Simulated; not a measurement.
Problem. The dubnium ion Db15+ is in [Hg] 5f(5/2: 6, 7/2: 2) 6p(1/2: 2, 3/2: 0). Calculated with a radial shooting solver on a logarithmic mesh with Libxc functionals: Dirac Kohn-Sham, BLYP, spin-unpolarised, spherical densities, finite nucleus; Fermi nuclear charge, rms radius of each element as measured or else 0.836 A^(1/3) + 0.57 fm. Sub-shells are occupied by j as written (lower j first in brackets). One electron is removed from 6s1/2, 5f7/2, 5f5/2, 6p1/2 in turn, with full relaxation. Which removal costs least, and what does each cost?

Solution. 5f7/2 308.18 eV; 5f5/2 312.81 eV; 6p1/2 316.19 eV; 6s1/2 350.89 eV. The 5f7/2 electron leaves first.

Cost: 5 timed runs behind this needed 0.24 s of wall time each, on one thread (processor not recorded).
